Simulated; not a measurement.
Coulomb parameter of the 6d shell of neutral meitnerium in the model configuration [Rn] 5f14 6d8 7s1, as a second difference U = [E(n + 0.5) + E(n - 0.5) - 2 E(n)] / (0.5)^2 with all orbitals relaxed. "Bare": the charge of the atom changes with n. "Screened": the 7s shell takes up the change at fixed total charge, which measures U(6d,6d) + U(7s,7s) - 2 U(6d,7s). Method: Dirac Kohn-Sham, PBEsol, spin-unpolarised, spherical densities, point nucleus; open shells are shared between the two j in proportion to 2j + 1; computed with a radial shooting solver on a logarithmic mesh with Libxc functionals.

case,configuration,E - E(n) (eV)
start,[Rn] 5f14 6d8 7s1,0.000
bare +0.5,[Rn] 5f14 6d8.5 7s1,-1.623
bare -0.5,[Rn] 5f14 6d7.5 7s1,3.657
screened +0.5,[Rn] 5f14 6d8.5 7s0.5,1.352
screened -0.5,[Rn] 5f14 6d7.5 7s1.5,-1.271

U(bare) = 8.139 eV, U(screened by 7s) = 0.326 eV. The step up makes a negative ion, whose loosely bound charge lowers the bare value.

Timing: 5 timed runs behind this needed 0.25 to 0.48 s of wall time each (median 0.26 s), on one thread (processor not recorded).
